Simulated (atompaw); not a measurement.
What the settings do to the PAW (atompaw) potential of P

Base potential:

atompaw 4.2.0.5 input, output lines left out:

```
P 15
GGA-PBE scalarrelativistic loggrid 1500 logderivrange -3 5 201
3 3 0 0 0 0
3 1 3
0 0 0
c
c
v
c
v
2
1.85 1.70 1.75 1.75
y
0.25
n
y
2.5
n
y
0.15
n
bloechl besselshape
bessel
```

Cutoffs, loose and tight: the cutoffs (Ry, on a coarse ladder) from which the occupation-weighted sum of valence levels, in a spherical-Bessel basis at the reference potential, stays within 10 and 1 mRy of its value at 400 Ry. They see the waves, projectors and local potential, not the compensation charge or the core. A dash means not determined.

```tsv
change	outcome	cutoff, loose	cutoff, tight	bound ghosts
base	generated, no UPF (negative core plus compensation charge)	10 Ry	18 Ry	none
wave 3p channel at 2.5 Ry becomes 3p channel at -0.24 Ry	failed: atompaw: The overlap operator has at least one negative eigenvalue!	–	–	–
wave 3p channel at 2.5 Ry becomes 3p channel at -0.1 Ry	failed: atompaw: The overlap operator has at least one negative eigenvalue!	–	–	–
wave 3p channel at 2.5 Ry becomes 3p channel at 0.3 Ry	failed: atompaw: The overlap operator has at least one negative eigenvalue!	–	–	–
wave 3p channel at 2.5 Ry becomes 3p channel at 1.02 Ry	generated, no UPF (negative core plus compensation charge)	10 Ry	18 Ry	none
wave 3p channel at 2.5 Ry becomes 3p channel at 2.6 Ry	failed: atompaw: terminating projector 1000	–	–	–
wave 3p channel at 2.5 Ry becomes 3p channel at 6.65 Ry	generated, no UPF (negative core plus compensation charge)	10 Ry	18 Ry	none
```

Time and hardware: 7 timed runs behind this (4 unconverged or failed) lasted 2.3 to 2.6 s of wall time each (median 2.3 s), on one thread (processor not recorded).
